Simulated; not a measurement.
The numbers below are computed, except where a source is named.
The protactinium ion Pa2.25+, 88.75 electrons, occupied as [Hg] 5f(up 1, down 1) 7s2 6p(up 2.5, down 2.25) (fractional occupations, a model configuration).

Code: a radial shooting solver on a logarithmic mesh with Libxc functionals. Model: scalar-relativistic Kohn-Sham, r2SCAN, spin-polarised, spherical densities, finite nucleus; meta-GGA in the generalised Kohn-Sham scheme; Fermi nuclear charge, rms radius 5.6995 fm.

Energy parts (Ry):
total: -54383.8403
kinetic: 63600.5058
electron-nucleus: -137205.4245
Hartree: 20145.3919
exchange-correlation: -924.3134

Orbitals (lengths in bohr, moments of r in powers of bohr):
1s up: occ. 1; eigenvalue (Ry) -8308.271; <r^2> 0.0002702; <r> 0.01388; <r^4> 2.079e-07
1s down: occ. 1; eigenvalue (Ry) -8308.270; <r^2> 0.0002702; <r> 0.01388; <r^4> 2.079e-07
2s up: occ. 1; eigenvalue (Ry) -1550.981; <r^2> 0.004040; <r> 0.05826; <r^4> 0.00002861
2s down: occ. 1; eigenvalue (Ry) -1550.981; <r^2> 0.004040; <r> 0.05826; <r^4> 0.00002861
2p up: occ. 3; eigenvalue (Ry) -1294.136; <r^2> 0.003592; <r> 0.05413; <r^4> 0.00002577
2p down: occ. 3; eigenvalue (Ry) -1294.136; <r^2> 0.003592; <r> 0.05413; <r^4> 0.00002577
3s up: occ. 1; eigenvalue (Ry) -392.3723; <r^2> 0.02584; <r> 0.1502; <r^4> 0.001008
3s down: occ. 1; eigenvalue (Ry) -392.3719; <r^2> 0.02584; <r> 0.1502; <r^4> 0.001008
3p up: occ. 3; eigenvalue (Ry) -320.5967; <r^2> 0.02761; <r> 0.1542; <r^4> 0.001194
3p down: occ. 3; eigenvalue (Ry) -320.5962; <r^2> 0.02761; <r> 0.1542; <r^4> 0.001194
3d up: occ. 5; eigenvalue (Ry) -256.9502; <r^2> 0.02300; <r> 0.1403; <r^4> 0.0009231
3d down: occ. 5; eigenvalue (Ry) -256.9497; <r^2> 0.02300; <r> 0.1403; <r^4> 0.0009231
4s up: occ. 1; eigenvalue (Ry) -101.0671; <r^2> 0.1197; <r> 0.3258; <r^4> 0.02050
4s down: occ. 1; eigenvalue (Ry) -101.0660; <r^2> 0.1197; <r> 0.3258; <r^4> 0.02050
4p up: occ. 3; eigenvalue (Ry) -77.52143; <r^2> 0.1392; <r> 0.3502; <r^4> 0.02829
4p down: occ. 3; eigenvalue (Ry) -77.52039; <r^2> 0.1392; <r> 0.3502; <r^4> 0.02829
4d up: occ. 5; eigenvalue (Ry) -53.28191; <r^2> 0.1525; <r> 0.3640; <r^4> 0.03587
4d down: occ. 5; eigenvalue (Ry) -53.28072; <r^2> 0.1525; <r> 0.3640; <r^4> 0.03587
4f up: occ. 7; eigenvalue (Ry) -27.49892; <r^2> 0.1540; <r> 0.3623; <r^4> 0.04263
4f down: occ. 7; eigenvalue (Ry) -27.49766; <r^2> 0.1539; <r> 0.3623; <r^4> 0.04263
5s up: occ. 1; eigenvalue (Ry) -23.57269; <r^2> 0.5226; <r> 0.6840; <r^4> 0.3833
5s down: occ. 1; eigenvalue (Ry) -23.56990; <r^2> 0.5227; <r> 0.6841; <r^4> 0.3834
5p up: occ. 3; eigenvalue (Ry) -16.36458; <r^2> 0.6629; <r> 0.7687; <r^4> 0.6290
5p down: occ. 3; eigenvalue (Ry) -16.36279; <r^2> 0.6629; <r> 0.7688; <r^4> 0.6287
5d up: occ. 5; eigenvalue (Ry) -8.58240; <r^2> 0.9328; <r> 0.9062; <r^4> 1.321
5d down: occ. 5; eigenvalue (Ry) -8.57982; <r^2> 0.9318; <r> 0.9058; <r^4> 1.317
5f up: occ. 1; eigenvalue (Ry) -1.67493; <r^2> 2.508; <r> 1.442; <r^4> 12.50
5f down: occ. 1; eigenvalue (Ry) -1.66494; <r^2> 2.505; <r> 1.440; <r^4> 12.51
6s up: occ. 1; eigenvalue (Ry) -4.98047; <r^2> 2.496; <r> 1.496; <r^4> 8.844
6s down: occ. 1; eigenvalue (Ry) -4.95857; <r^2> 2.492; <r> 1.495; <r^4> 8.824
6p up: occ. 2.5; eigenvalue (Ry) -3.17438; <r^2> 3.629; <r> 1.800; <r^4> 19.25
6p down: occ. 2.25; eigenvalue (Ry) -3.15103; <r^2> 3.639; <r> 1.802; <r^4> 19.39
7s up: occ. 1; eigenvalue (Ry) -1.37724; <r^2> 12.64; <r> 3.378; <r^4> 221.0
7s down: occ. 1; eigenvalue (Ry) -1.37752; <r^2> 12.64; <r> 3.379; <r^4> 221.1

The highest occupied level is 7s up at -18.738 eV. The electron density at the nucleus is 6.296e+06 e/bohr^3 (large components only). The density falls to 0.001 e/bohr^3 at r = 4.75 bohr.

The run behind this took 0.47 s (wall time) on one thread (processor not recorded).
